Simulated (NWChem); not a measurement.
System: CH7AlO3; SMILES of its parts O.[Al]([OH])([CH3])[OH]

Input file for NWChem:

```
start job
memory heap 200 mb stack 900 mb global 1100 mb
geometry units angstroms noautosym nocenter noautoz
  Al    -0.024259     0.168265    -0.111825
  C     -0.034897     2.081854     0.298385
  H      0.209958     2.692957    -0.596334
  H      0.692638     2.355267     1.091003
  H     -1.040813     2.402048     0.641980
  O      1.449632    -0.766986    -0.266257
  H      2.327752    -0.358974    -0.292651
  O     -1.391675    -0.567960    -0.965420
  H     -1.349795    -0.869721    -1.884578
  O     -0.700708    -0.969136     1.416108
  H      0.050069    -1.603620     1.444220
  H     -1.330859    -1.361630     0.744131
end
basis spherical
  * library def2-svp
end
dft
  xc b3lyp
  iterations 150
end
property
  response 1 0.0773
end
task dft property
```

Structure relaxed at the PBE-D3(BJ)/def2-SVP level. No frequency run checked for a minimum. B3LYP is NWChem's, with the RPA form of VWN correlation.

Field at 589 nm.

Problem. What results follow from this input? (B3LYP/def2-SVP.) Quantities: isotropic polarisability (bohr³); anisotropy (bohr³).

Solution. 
```json
{
 "isotropic polarisability (bohr³)": "44.4",
 "anisotropy (bohr³)": "6.2"
}
```
